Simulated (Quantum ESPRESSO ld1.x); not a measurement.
Results of a calculation; reference values are marked as such.
Question: These are the eigenvalues of the occupied orbitals of an atom or ion with whole-number occupations (eV). Level of theory: Dirac Kohn-Sham, revPBE, spin-unpolarised, spherical densities, point nucleus (ld1.x of Quantum ESPRESSO 7.5).

1s1/2: -122149
2s1/2: -23032.3
2p1/2: -22216.8
2p3/2: -17952.0
3s1/2: -5885.48
3p1/2: -5516.62
3p3/2: -4528.26
3d3/2: -3952.80
3d5/2: -3754.89
4s1/2: -1549.70
4p1/2: -1382.78
4p3/2: -1122.27
4d3/2: -859.101
4d5/2: -811.561
4f5/2: -465.410
4f7/2: -452.787
5s1/2: -379.423
5p1/2: -313.646
5p3/2: -250.281
5d3/2: -154.259
5d5/2: -144.771
6s1/2: -89.0130
6p1/2: -69.1335
6p3/2: -57.7325
5f5/2: -43.2217

Which element is it, and in what charge state? The configuration may be excited. Open shells, if any, fill j = l - 1/2 first.

Answer: Z = 94, plutonium, charge +4: Pu4+ in [Rn] 5f4. The list shows which subshells hold electrons but not how many an open one holds; the 1s level, -4488.9 hartree, gives Z - s = 94.8 by -(Z - s)^2/2, which with screening and relativity narrows Z to a few neighbours, and the depths of the outer levels then fix element, charge and occupations together.

The calculation behind this took 1 s of wall time on one thread (processor not recorded).
